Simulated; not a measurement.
Isolated molecules relaxed with PBE0-D4/def2-TZVP; ΔE leaves out vibrations. CCSD(T)/CBS adds triple-zeta CCSD(T) − MP2 to the extrapolated MP2 energy (def2 sets, frozen cores). This one scheme is used for every species. Functionals use def2-TZVPP. HSE06 is defined as in plane-wave codes. One conformer a species, not always the lowest.

Reaction (ligand exchange at the Si–N bond): `O/C=N/[SiH3]` + `[OH][Al]([SH])[SH]` → `[SiH3][O][Al]([SH])[SH]` + `N=CO`

`O/C=N/[SiH3]`:

Z-matrix (Å, degrees):
```
Si
N 1 1.727
H 1 1.484 2 109.0
H 1 1.484 2 109.0 3 118.7
H 1 1.494 2 112.0 3 -120.6
C 2 1.255 1 124.9 3 120.6
O 6 1.335 2 123.3 1 -180.0
H 6 1.096 2 126.9 1 -0.0
H 7 0.969 6 106.6 2 -0.0
```

`[OH][Al]([SH])[SH]`:

Cartesian coordinates in Å:
```
O 1.382 0.662 -1.374
Al 0.208 0.161 -0.275
S -1.730 1.125 -0.462
S 0.677 -1.365 1.213
H 2.277 0.332 -1.416
H -2.260 0.429 0.558
H -0.552 -1.345 1.755
```

`[SiH3][O][Al]([SH])[SH]`:

```xyz
10

Si   -0.386   -1.608   -0.883
O    -0.047   -0.167   -0.212
Al    0.294    1.227    0.651
S     0.403    3.146   -0.356
S     0.636    1.160    2.794
H    -0.687   -2.610    0.175
H     0.779   -2.081   -1.676
H    -1.566   -1.483   -1.778
H     0.125    2.587   -1.547
H     0.448   -0.171    2.832
```

`N=CO`:

Z-matrix (Å, degrees):
```
C
O 1 1.336
N 1 1.258 2 122.1
H 1 1.092 2 110.5 3 -180.0
H 2 0.968 1 106.6 3 -0.0
H 3 1.014 1 111.3 2 180.0
```

```json
{"level": "r2SCANh-D4", "ΔE (kcal/mol)": "-14.6", "difference from CCSD(T)/CBS": "0.5"}
{"level": "HSE06-D4", "ΔE (kcal/mol)": "-13.8", "difference from CCSD(T)/CBS": "1.3"}
{"level": "PBE", "ΔE (kcal/mol)": "-12.4", "difference from CCSD(T)/CBS": "2.7"}
{"level": "BLYP", "ΔE (kcal/mol)": "-14.0", "difference from CCSD(T)/CBS": "1.1"}
{"level": "CAM-B3LYP", "ΔE (kcal/mol)": "-15.5", "difference from CCSD(T)/CBS": "-0.4"}
{"level": "HF/def2-SVP", "ΔE (kcal/mol)": "-18.5", "difference from CCSD(T)/CBS": "-3.4"}
{"level": "CCSD(T)/def2-SVP", "ΔE (kcal/mol)": "-16.2", "difference from CCSD(T)/CBS": "-1.1"}
{"level": "SCS-MP2/def2-TZVPP", "ΔE (kcal/mol)": "-15.6", "difference from CCSD(T)/CBS": "-0.5"}
{"level": "CCSD(T)/def2-TZVPP", "ΔE (kcal/mol)": "-15.4", "difference from CCSD(T)/CBS": "-0.3"}
{"level": "SCS-MP2/def2-QZVPP", "ΔE (kcal/mol)": "-15.6", "difference from CCSD(T)/CBS": "-0.5"}
{"level": "CCSD(T)/CBS", "ΔE (kcal/mol)": "-15.1", "difference from CCSD(T)/CBS": "0"}
```

Largest T1 diagnostic among the species: 0.014.

At CCSD(T), def2-SVP lies −1.1 kcal/mol from the extrapolated value and def2-TZVPP −0.3 kcal/mol. In def2-TZVPP, CCSD(T) changes the Hartree–Fock value by +2.8 kcal/mol (the triples alone add +0.7 kcal/mol) and MP2 changes it by +3.6 kcal/mol. From BLYP to BHLYP (50 % exact exchange), in def2-TZVPP and without D4, ΔE moves by −2.2 kcal/mol.

CCSD(T)/CBS has its own doubt, a few kJ/mol and more with outer-core shells, so smaller differences from it don't rank the levels.

Wall-clock times of runs on species here (6 to 10 atoms): CCSD(T)/def2-SVP single point (4 runs), 0.55 to 4 s each on 2 to 4 threads; HSE06-D4/def2-TZVPP single point (2 runs), 3.5 to 4.6 s each on 2 to 4 threads; r2SCANh-D4/def2-TZVPP single point (4 runs), 1.6 to 7 s each on 2 to 4 threads; PBE0-D4/def2-TZVP relaxation (4 runs), 8 to 97 s each on 2 to 4 threads; CCSD(T)/def2-TZVPP single point (4 runs), 8 s to 2.6 min each on 2 to 4 threads; CCSD(T)/def2-QZVPP single point, 9.2 min on 2 threads. They ran on Arm Neoverse V1 or Arm Neoverse V2 (where recorded). Some hosts were shared, so the times are rough. The program was a development build.
